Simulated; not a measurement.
The iron ion Fe+, 25 electrons, occupied as [Ar] 3d5 4s1 5s1 (not the ground configuration). Calculated with a radial shooting solver on a logarithmic mesh with Libxc functionals: Dirac Kohn-Sham, BLYP, spin-unpolarised, spherical densities, finite nucleus; open shells are shared between the two j in proportion to 2j + 1; Fermi nuclear charge, rms radius 3.7377 fm.

Unscreened Slater integrals over Kohn-Sham orbitals (eV). Large and small components are both included.

F0(5s1/2,5s1/2): 4.1165
F0(5s1/2,4s1/2): 5.1562
G0(5s1/2,4s1/2): 0.31938
F0(5s1/2,3d5/2): 5.5658
G2(5s1/2,3d5/2): 0.21672
F0(5s1/2,3d3/2): 5.5670
G2(5s1/2,3d3/2): 0.21568
F0(4s1/2,4s1/2): 10.055
F0(4s1/2,3d5/2): 12.603
G2(4s1/2,3d5/2): 1.5519
F0(4s1/2,3d3/2): 12.610
G2(4s1/2,3d3/2): 1.5398
F0(3d5/2,3d5/2): 24.792
F2(3d5/2,3d5/2): 11.479
F4(3d5/2,3d5/2): 7.1429
F0(3d5/2,3d3/2): 24.842
F2(3d5/2,3d3/2): 11.501
G2(3d5/2,3d3/2): 11.492
G4(3d5/2,3d3/2): 7.1514
F0(3d3/2,3d3/2): 24.892
F2(3d3/2,3d3/2): 11.524

The run behind this needed 0.08 s of wall time on one thread (processor not recorded).
